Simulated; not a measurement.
```yaml
crystal:
  periodic: [false, false, false]
  atoms:
    - {symbol: O, position_ang: [-0.155183, -1.182048, 2.050842]}
    - {symbol: C, position_ang: [-0.300345, -0.169504, 1.200030]}
    - {symbol: C, position_ang: [0.181455, -0.101040, -0.058492]}
    - {symbol: S, position_ang: [1.194985, -1.477267, -0.566871]}
    - {symbol: In, position_ang: [-0.139239, 1.645692, -1.222860]}
    - {symbol: H, position_ang: [0.366450, -1.861492, 1.579955]}
    - {symbol: H, position_ang: [-0.876297, 0.643086, 1.635487]}
    - {symbol: H, position_ang: [0.296198, -2.122892, -1.332128]}
    - {symbol: H, position_ang: [-1.069525, 2.890676, -0.472295]}
    - {symbol: H, position_ang: [0.501481, 1.734789, -2.813668]}
basis:
  gaussian: {orbitals: def2-TZVP, fitting: {mean_field: cc-pVTZ-jkfit}}
hamiltonian: {xc: {name: revPBE}}
accuracy: high
```

```sh
$ dft run in.yaml --threads 4 --pin off --events-out ev --progress --plain --max-ram 10444MiB
```

(1) How does the program answer? (Estimate.)

## Answers

(1) The program gave: The input was rejected before any iteration.
```
Functional definition: revPBE
Error: <dir> the basis set cc-pVTZ-JKFIT has no functions for In
```
